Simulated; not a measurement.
Consider the ligand exchange at the Al–N bond: `C[N](C)[AlH][NH2]` + HBr → `[NH2][AlH][Br]` + dimethylamine.

Computed with an electronic-structure code on PBE0-D4/def2-TZVP structures; ΔE is electronic, products minus reactants. CCSD(T)/CBS adds triple-zeta CCSD(T) − MP2 to the extrapolated MP2 energy (def2 sets, frozen cores). DFT in def2-TZVPP. For Br outer-core shells are correlated without core-valence functions, which leaves a few kJ/mol of doubt a bond. Scalar relativity is left out up to krypton. Each species was taken in one conformer, which may not be the lowest.

(1) Is it downhill or uphill in electronic energy at CCSD(T)/CBS, and by how much? (Best estimate.)

(2) What do these levels give: r2SCAN-D4, r2SCAN0-D4, BHLYP-D4, CAM-B3LYP-D4, PBE, CCSD/CBS(def2)? (Estimate.)

Largest T1 diagnostic among the species: 0.011.

## Answers

(1) Computed: Downhill: ΔE = -20.6 kcal/mol.

(2) The calculation gave: r2SCAN-D4 -20.8, r2SCAN0-D4 -21.7, BHLYP-D4 -21.2, CAM-B3LYP-D4 -19.4, PBE -20.9, CCSD/CBS(def2) -21.2 kcal/mol.

Leaving LDA and LC-ωPBE aside and taking each functional with its dispersion term where it has one, the values, not all of them listed here, spread over 4.0 kcal/mol, from PBE-QIDH to BLYP-D4. LDA lies +3.0 kcal/mol from PBE without D4. The D4 term adds +1.7 kcal/mol with B3LYP and +1.0 kcal/mol with PBE0; it sums over pairs of atoms, weighted by their polarisabilities, and B3LYP, whose exchange is more repulsive, gets the larger term.

B3LYP here is the variant with VWN-RPA as its local correlation; programs differ in this.

Wall-clock times of runs on species here (2 to 14 atoms): LC-wPBE/def2-TZVPP single point, 0.55 s on 2 threads; PBE0-D4/def2-TZVPP single point (4 runs), 0.5 to 3 s each on 2 to 4 threads; r2SCAN-D4/def2-TZVPP single point (4 runs), 1.1 to 4.6 s each on 2 to 4 threads; PBE0-D4/def2-TZVP vibrational analysis (4 runs), 3.5 s to 2.1 min each on 2 to 4 threads. They ran on AMD EPYC 7R13 or Intel Xeon Platinum 8581C (where recorded). Some hosts were shared, so the times are rough. The program was a development build.
